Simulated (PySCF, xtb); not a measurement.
Ga(F)2(OH)(OH2) (F2GaH3O2), SMILES O.[OH][Ga]([F])[F] (of its parts, which are bonded in the computed structure), neutral, multiplicity 1. Other conformers were not sampled.

Harmonic wavenumbers (cm⁻¹) from GFN2-xTB (xtb) at its own minimum, in rising order: 49, 86, 108, 128, 144, 174, 204, 277, 414, 424, 439, 495, 563, 679, 1402, 3470, 3481, 3648.

Q: What does PBE0-D3(BJ)/def2-SVP (PySCF 2.14.0) give at its own minimum? (Estimate from the structure and the level; the computed values follow.)

A: 73, 118, 168, 182, 218, 221, 313, 370, 586, 651, 678, 731, 739, 814, 1597, 3773, 3872, 3931. Paired by order, the mean absolute difference is 158 cm⁻¹ and the zero-point energies are 23.1 and 27.2 kcal/mol.
